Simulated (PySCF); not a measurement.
## Dipole moment and polarisability of `F[SiH2]C#C[SiH2]P`

Species: C2H6FPSi2.
Cartesian coordinates in Å at the GFN2-xTB level; atoms count from 1:
```xyz
12
C2H6FPSi2 angstrom
F      2.6507   -1.1907    1.8605
Si     2.8259   -0.1204    0.6697
C      1.1407    0.1994   -0.0186
C      0.0403    0.4157   -0.4777
Si    -1.6931    0.6600   -1.0869
P     -3.1546   -0.5825    0.0807
H      3.3673    1.0714    1.3045
H      3.6759   -0.7768   -0.3117
H     -1.7528    0.2372   -2.4896
H     -2.0480    2.0714   -0.9089
H     -2.6476   -0.2423    1.3221
H     -2.4034   -1.7431    0.0299
```

Level: B3LYP/def2-SVPD (PySCF), static field, nuclei fixed, core orbitals frozen in the response. The polarisability tensor in these axes (au):

```
x   144.16   2.50   9.15
y     2.50  85.71  -6.00
z     9.15  -6.00  88.86
```

**Question.** Diagonalise the tensor; give its mean and Δα, where Δα² is half the sum of the squared differences of the eigenvalues.

**Answer.** Principal values 80.15, 92.90 and 145.67 au; mean 106.24 au = 15.74 Å³ = 17.52 × 10⁻⁴⁰ C²·m²/J; Δα = 60.17 au (57 % of the mean).

**Question.** What is the dipole moment, and where does it point?

**Answer.** (0.17, 0.99, -1.10) D, 1.49 D in size, pointing from the negative to the positive side. Measured along this direction, the outermost atoms are F1 at the negative end and H10 and H9 at the positive end.

**Question.** Form Σ f/ω² (atomic units) for the 8 lowest TDDFT singlets, given as eV and f, and set it beside the mean polarisability, which is this sum over all singlets: 5.28, 0.1824; 5.32, 0.0006; 5.49, 0.0018; 5.98, 0.0693; 6.42, 0.0002; 6.49, 0.0108; 6.55, 0.0096; 6.78, 0.0152.

**Answer.** They add up to 6.94 au, 6.5 % of the 106.24 au; the largest single term is 4.84 au, from the state at 5.28 eV. Terms in order: 4.84, 0.02, 0.04, 1.44, 0.00, 0.19, 0.17, 0.24 au. Higher excitations give the rest. The strengths listed sum to 0.290.

**Question.** Molar refractivity from α?

**Answer.** Lorentz–Lorenz: R = (4π/3)N_A α = 2.5225 cm³/(mol·Å³) × 15.74 Å³ = 39.7 cm³/mol, in the limit of long wavelengths.

**Question.** Find the Langevin capture rate constant for NH4+ (18.034 u) meeting this molecule (135.973 u), k = 2.342 × 10⁻⁹ cm³/s × √(α in Å³ / reduced mass in u).

**Answer.** The reduced mass is 15.92 u, so k = 2.33 × 10⁻⁹ cm³/s. The formula leaves out the permanent dipole, which adds to the capture rate.

Geometry: GFN2-xTB, one conformer, isolated molecule.

These values come from a run that also computed excited states. On an Arm Neoverse V2 with one thread, no GPU, shared host with 192 logical CPUs at a one-minute load of 35, this took 19 s of wall time and 0.68 GiB of memory at its peak.
